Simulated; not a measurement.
Two members of one family (Series Cu(acac)L), computed with an electronic-structure code in the gas phase. The two geometries come from different levels. A negative affinity means that the extra electron isn't bound at that geometry and level; within about 0.2 eV of zero the sign isn't settled. Binding counts from free atoms in the multiplicity of their measured ground term, without zero-point energy. Sets without diffuse functions give affinities that are too small. Names give formal oxidation states. A dash marks a value that wasn't run or was left out as unsound. The structures are stationary points that may keep the symmetry of their start. Remarks come from the PBE and PBE0 runs and from stability tests at other levels; not every state was tested. A HOMO above zero means that the electron is unbound at that level and held by the basis, or that self-interaction error raises the level; the energy of removing that electron tells which. HOMO above LUMO (over both spins in singlets and doublets, within one spin in higher multiplets; at PBE or PBE0), or a gap under 0.15 eV within one spin, warns that the state may not be the lowest or that an electron is smeared out.

First: Cu(acac)(CNMe) (singlet, charge 0, r2SCAN-D4/def2-SVP geometry).

```xyz
21

Cu   -0.542   -0.800    0.067
O     0.294    0.337    1.410
C     0.977    1.374    1.142
C     1.535    2.108    2.340
C     1.245    1.875   -0.150
C     0.790    1.296   -1.356
C     1.163    1.948   -2.667
O     0.079    0.248   -1.453
H     2.123    2.995    2.070
H     0.703    2.406    2.998
H     2.162    1.416    2.925
H     1.850    2.781   -0.224
H     1.754    2.865   -2.542
H     0.244    2.177   -3.230
H     1.733    1.228   -3.277
C    -1.526   -2.283    0.186
N    -2.173   -3.266    0.265
C    -2.946   -4.437    0.354
H    -3.280   -4.758   -0.646
H    -3.833   -4.262    0.983
H    -2.354   -5.249    0.804
```

```
              level  HOMO (eV)  LUMO (eV)  gap (eV)  vertical IE (eV)  vertical EA (eV)  vertical triplet (eV)  binding per atom (eV)
    PBE-D4/def2-SVP      -4.27      -1.26      3.01                 –                 –                      –                   4.70
   PBE-D4/def2-TZVP      -4.48      -1.52      2.96              7.07             -0.61                   3.05                   4.61
r2SCAN-D4/def2-TZVP      -4.63      -1.34      3.28                 –                 –                   3.13                   4.48
   PBE0-D4/def2-SVP      -5.65      -0.31      5.34                 –                 –                      –                   4.56
  PBE0-D4/def2-TZVP      -5.81      -0.52      5.29              7.31             -0.89                   3.20                   4.47
```

Metal–donor distances: 2 × O 1.95 Å, 1 × C 1.78 Å. Remarks: HOMO above zero (-1 doublet), gap within one spin near zero at PBE or PBE0 (-1 doublet), gap within one spin near zero at PBE or PBE0 (triplet).

Second: Cu(acac)(SMe2) (singlet, charge 0, PBE-D4/def2-SVP geometry).

```xyz
24

Cu   -0.148    0.852   -0.333
O    -1.520   -0.539   -0.148
C    -1.488   -1.374    0.821
C    -2.616   -2.391    0.832
C    -0.519   -1.425    1.855
C     0.594   -0.559    2.021
C     1.516   -0.782    3.206
O     0.915    0.417    1.258
H    -2.548   -3.111    1.669
H    -3.588   -1.860    0.888
H    -2.617   -2.947   -0.128
H    -0.645   -2.214    2.610
H     1.205   -1.626    3.850
H     1.562    0.144    3.815
H     2.547   -0.966    2.838
S     0.135    2.350   -1.852
C    -0.323    1.575   -3.446
C     1.942    2.518   -2.102
H     0.229    0.627   -3.595
H    -0.129    2.274   -4.284
H    -1.406    1.358   -3.383
H     2.403    1.532   -2.303
H     2.151    3.222   -2.932
H     2.348    2.923   -1.157
```

Problem. Estimate the same table for the second.

Solution. 
```json
{"level": "PBE-D4/def2-SVP", "HOMO (eV)": "-3.86", "LUMO (eV)": "-1.28", "gap (eV)": "2.58", "vertical IE (eV)": "–", "vertical EA (eV)": "–", "vertical triplet (eV)": "–", "binding per atom (eV)": "4.38"}
{"level": "PBE-D4/def2-TZVP", "HOMO (eV)": "-4.20", "LUMO (eV)": "-1.57", "gap (eV)": "2.63", "vertical IE (eV)": "6.92", "vertical EA (eV)": "-0.70", "vertical triplet (eV)": "2.94", "binding per atom (eV)": "4.31"}
{"level": "r2SCAN-D4/def2-TZVP", "HOMO (eV)": "-4.29", "LUMO (eV)": "-1.39", "gap (eV)": "2.89", "vertical IE (eV)": "–", "vertical EA (eV)": "–", "vertical triplet (eV)": "2.94", "binding per atom (eV)": "4.22"}
{"level": "PBE0-D4/def2-SVP", "HOMO (eV)": "-5.31", "LUMO (eV)": "-0.36", "gap (eV)": "4.96", "vertical IE (eV)": "–", "vertical EA (eV)": "–", "vertical triplet (eV)": "–", "binding per atom (eV)": "4.27"}
{"level": "PBE0-D4/def2-TZVP", "HOMO (eV)": "-5.60", "LUMO (eV)": "-0.61", "gap (eV)": "4.99", "vertical IE (eV)": "7.14", "vertical EA (eV)": "-0.91", "vertical triplet (eV)": "3.11", "binding per atom (eV)": "4.21"}
```

Metal–donor distances: 2 × O 1.96 Å, 1 × S 2.15 Å. Remarks: HOMO above zero (-1 doublet), gap within one spin near zero at PBE or PBE0 (-1 doublet), gap within one spin near zero at PBE or PBE0 (triplet).

Wall time of the runs: PBE-D4/def2-SVP single point (2 runs, 21 to 24 atoms), 3 to 4 s each on 2 to 4 threads, plus one NVIDIA H100 GPU for one of the runs; PBE0-D4/def2-SVP single point (2 runs, 21 to 24 atoms), 4.4 to 4.9 s each on 2 to 4 threads, plus one NVIDIA H100 GPU for one of the runs; PBE-D4/def2-TZVP single point (8 runs, 21 to 24 atoms), 3 to 37 s each on 2 to 4 threads, plus one NVIDIA H100 GPU for 4 of the runs; r2SCAN-D4/def2-TZVP single point (4 runs, 21 to 24 atoms), 5.5 to 61 s each on 2 to 4 threads, plus one NVIDIA H100 GPU for 2 of the runs; PBE0-D4/def2-TZVP single point (8 runs, 21 to 24 atoms), 4.1 to 50 s each on 2 to 4 threads, plus one NVIDIA H100 GPU for 4 of the runs; PBE-D4/def2-SVP relaxation (24 atoms), 15 s on one NVIDIA H100 GPU, with 2 threads; r2SCAN-D4/def2-SVP relaxation (21 atoms), 16 s on 4 threads. They ran on 2 to 4 threads of AMD EPYC 7R13 or Intel Xeon at 2.6 GHz, plus one NVIDIA H100 GPU for 13 of the runs. Launch command of the longest: `dft run in.yaml --threads 4 --pin off --events-out ev --progress --plain --max-ram 6963MiB`. The times give a sense of scale, and aren't a controlled comparison. The hosts and some GPUs were shared with other jobs. The program was a development build.
